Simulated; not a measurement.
V+, 22 electrons, occupied as [Ne] 3s1 3p6 3d4 4d1 (not the ground configuration). All-electron calculation, non-relativistic Kohn-Sham, TPSS, spin-polarised, spherical densities, point nucleus; open shells are filled with parallel spins first; meta-GGA in the generalised Kohn-Sham scheme. Program: a radial shooting solver on a logarithmic mesh with Libxc functionals.

Normalised radial functions P(r) = r R(r), r in bohr:

```
   r/bohr * 3s down, o 3p up, + 3p down (the largest magnitude, 1.14, reaches the edge; | marks zero, & curves that meet)
 0.007975                             &   *
  0.01055                             &    *
  0.01407                             |&    *
  0.01877                             |&     *
  0.02503                             |+o     *
  0.03339                             | &     *
  0.04453                             |   &  *
   0.0594                             |     &
  0.07922                             | *     &
   0.1057                         *   |          &
   0.1409                    *        |            &
    0.188               *             |            &
   0.2487                *            |        &
   0.3317                       *     | &
   0.4424                    &        |      *
   0.5901         o+                  |                   *
    0.787    &                        |                          *
     1.05      &                      |                       *
      1.4             &               |              *
    1.867                    +o       |      *
    2.491                          &  | *
    3.322                            &*
    4.395                             &
    5.862                             &
    7.819                             &
    10.43                             &
    13.91                             &
    18.55                             &
```

3s down (empty): eigenvalue -78.356 eV, 2 radial nodes at r = 0.0882, 0.382 bohr, <r> = 0.958 bohr, 90 % of the charge inside 1.43 bohr. 3p up: eigenvalue -58.837 eV, 1 radial node at r = 0.350 bohr, <r> = 1.01 bohr, 90 % of the charge inside 1.55 bohr. 3p down: eigenvalue -52.779 eV, 1 radial node at r = 0.349 bohr, <r> = 1.02 bohr, 90 % of the charge inside 1.58 bohr.

Time and hardware: the calculation behind this needed 0.16 s of wall time on one thread of Arm Neoverse V2. The host was shared with other jobs.
